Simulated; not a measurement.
[closo-2-CB4 (H on C)]- (CH5B4⁻), 10 atoms. Hardware: 2 threads of Intel Xeon Platinum 8259CL on a shared host.

Correlated methods freeze 5 core orbitals.

**Question.** How many basis functions does each of these runs have, and roughly what does it cost? PBE0-D4/def2-SVP, charge -1 singlet, energy with a search over starts; r2SCAN-D4/def2-TZVPD, charge -1 singlet, energy, from earlier orbitals; PBE0-D4/def2-TZVPD, charge -1 singlet, energy, from earlier orbitals; MP2/def2-TZVPD, charge -1 singlet, energy, from earlier orbitals; HF/STO-3G, charge -1 singlet, energy; B97M-V/def2-TZVPD, charge -1 singlet, energy, from earlier orbitals; B3LYP-D4/def2-SVPD, charge -1 singlet, relaxation, 4 steps; BLYP-D4/def2-TZVPD, charge -1 singlet, energy, from earlier orbitals; B3LYP-D4/def2-TZVPD, charge -1 singlet, energy, from earlier orbitals; PBE-D4/def2-TZVPD, charge -1 singlet, energy and forces, from earlier orbitals; CCSD(T)/def2-SVPD, charge -1 singlet, energy, from earlier orbitals.

**Answer.** Other jobs shared the machine, so times can vary by a factor of up to 3. A dash marks memory too small to be measured apart from the calling script's.

```tsv
run	functions	fitting or Cholesky vectors	wall time	peak host memory (GiB)
HF/STO-3G, charge -1 singlet, energy	30	407	0.2 s	–
PBE0-D4/def2-SVP, charge -1 singlet, energy with a search over starts	95	1064	2.3 s	–
BLYP-D4/def2-TZVPD, charge -1 singlet, energy, from earlier orbitals	230	1089	3.9 s	–
B3LYP-D4/def2-TZVPD, charge -1 singlet, energy, from earlier orbitals	230	1089	4.3 s	–
PBE0-D4/def2-TZVPD, charge -1 singlet, energy, from earlier orbitals	230	1089	4.4 s	–
PBE-D4/def2-TZVPD, charge -1 singlet, energy and forces, from earlier orbitals	230	1089	4.5 s	–
MP2/def2-TZVPD, charge -1 singlet, energy, from earlier orbitals	230	1517	5.5 s	0.61
r2SCAN-D4/def2-TZVPD, charge -1 singlet, energy, from earlier orbitals	230	1089	6 s	–
B3LYP-D4/def2-SVPD, charge -1 singlet, relaxation, 4 steps	140	1125	9.5 s	–
B97M-V/def2-TZVPD, charge -1 singlet, energy, from earlier orbitals	230	1089	11 s	–
CCSD(T)/def2-SVPD, charge -1 singlet, energy, from earlier orbitals	140	1393	14 s	1
```
